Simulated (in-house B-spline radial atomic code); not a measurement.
# Binding energies in Db3+

NIST's tabulated ground configuration is [Rn] 5f14 6d2; each binding energy is the energy of the ion with one electron taken from that subshell, relaxed, less that of the parent. Method: Dirac-Hartree-Fock, average of configuration, Fermi nucleus of rms radius 5.95995 fm. Calculated with a radial B-spline atomic code at the basis-set limit. Energies include first-order Breit, QED and recoil terms.

| subshell | X-ray name | binding energy (eV) | -ε (eV) | relaxation (eV) |
| --- | --- | --- | --- | --- |
| 1s | K | 160760 | 162066.5 | 120.9 |
| 2s | L1 | 31920 | 32171.3 | 72.6 |
| 2p1/2 | L2 | 30901.6 | 31165.0 | 79.7 |
| 2p3/2 | L3 | 23425.9 | 23587.2 | 70.1 |
| 3p1/2 | M2 | 8022.4 | 8106.6 | 44.7 |
| 3p3/2 | M3 | 6228.8 | 6287.2 | 39.4 |
| 4s | N1 | 2390.6 | 2422.6 | 21.8 |
| 4p1/2 | N2 | 2169.4 | 2201.5 | 22.1 |
| 4p3/2 | N3 | 1668.1 | 1691.7 | 19.3 |
| 4f5/2 | N6 | 785.7 | 806.3 | 20.6 |
| 4f7/2 | N7 | 761.7 | 781.5 | 20.1 |
| 5s | O1 | 608.3 | 620.7 | 9.8 |
| 5p1/2 | O2 | 512.8 | 524.8 | 9.5 |
| 5p3/2 | O3 | 379.9 | 388.4 | 7.7 |
| 6s | P1 | 122.1 | 124.9 | 2.2 |
| 6p1/2 | P2 | 89.41 | 91.78 | 1.94 |
| 6p3/2 | P3 | 65.17 | 66.46 | 1.19 |
| 5f5/2 | - | 58.69 | 63.01 | 4.48 |
| 5f7/2 | - | 55.45 | 59.45 | 4.24 |
| 6d | - | 31.46 | 31.84 | 0.38 |

Relaxation = -ε minus the binding energy without Breit, QED and recoil terms.

Emission lines follow as differences of binding energies, with λ = 12398.42 eV·Å / E:

| line | holes | energy (eV) | wavelength (Å) |
| --- | --- | --- | --- |
| K-L3 | 1s → 2p3/2 | 137333.8 | 0.090279 |
| K-L2 | 1s → 2p1/2 | 129858.1 | 0.095477 |
| K-M3 | 1s → 3p3/2 | 154530.9 | 0.080233 |
| L1-M3 | 2s → 3p3/2 | 25691.2 | 0.48259 |

Question: What screening constant σ does Moseley's law, E = (3/4)·13.6057 eV·(Z - σ)², need for K-L3?

Answer: σ = -11.01.

Moseley's non-relativistic formula needs a falling, then negative, screening constant for heavy elements, because relativity binds the 1s electron more strongly than the formula allows.

Question: What does it cost to remove both a 2s and a 5f7/2 electron?

Answer: 31997 eV, which is 21.37 eV more than the two single binding energies together.

Question: What does it cost to remove both a 4p1/2 and a 6d electron?

Answer: 2214.2 eV, which is 13.28 eV more than the two single binding energies together.

Question: What does it cost to remove both a 5f5/2 and a 6s electron?

Answer: 198.65 eV, which is 17.86 eV more than the two single binding energies together.

Timing: 41 timed runs behind this needed 1.5 to 1.9 s of wall time each (median 1.6 s), on one thread (processor not recorded).
